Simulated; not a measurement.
Which isomer of C3H9ClSn gives these data?

These gas-phase data were calculated for one isomer of C3H9ClSn at PBE-D3(BJ)/def2-SVP (harmonic, unscaled wavenumbers; equilibrium rotational constants with average atomic masses):

- rotational constants: 2.085, 1.801, 1.274 GHz
- all wavenumbers above 1500 cm⁻¹: 3116, 3106, 3065, 3049, 3039, 2993, 2991, 2962, 1830
- dipole moment: 3.48 D (PBE0/def2-SVPD)

Candidates:

(1) `[CH3][Sn]([CH3])([CH3])[Cl]`, a singlet
(2) `C[CH2][Sn@H]([CH3])[Cl]`, a singlet

Problem. Which structure fits?

Solution. Candidate (2). The band at 1830 cm⁻¹ lies where the Sn–H stretch is expected; (1) has no mode between 1650 and 2000 cm⁻¹.

The same quantities for all candidates:

```
     rotational constants (GHz)                           wavenumbers above 1500 cm⁻¹  dipole (D)  E above the lowest, PBE-D3(BJ)/def2-SVP (kcal/mol)
(1)             2.336, 1.6, 1.6  3114, 3114, 3114, 3103, 3102, 3102, 2992, 2991, 2991        3.60                                                 0.0
(2)         2.085, 1.801, 1.274  3116, 3106, 3065, 3049, 3039, 2993, 2991, 2962, 1830        3.48                                                 6.9
```

Harmonic stretches to hydrogen usually lie a few per cent above observed fundamentals. Each candidate is one conformer. Atoms past krypton carry core potentials. Programs: an electronic-structure code.

Time and hardware: 6 timed runs behind this (inputs of 14 atoms) took 10 s to 2.7 min of wall time each (median 23 s), on 2 threads of Arm Neoverse V1. Launch command: `dft run input.yaml --threads 2 --pin off --max-ram 4350MiB --events-out events.jsonl --progress --plain --runs-dir runs`. The hosts were shared, so the times are rough. The program was a development build.
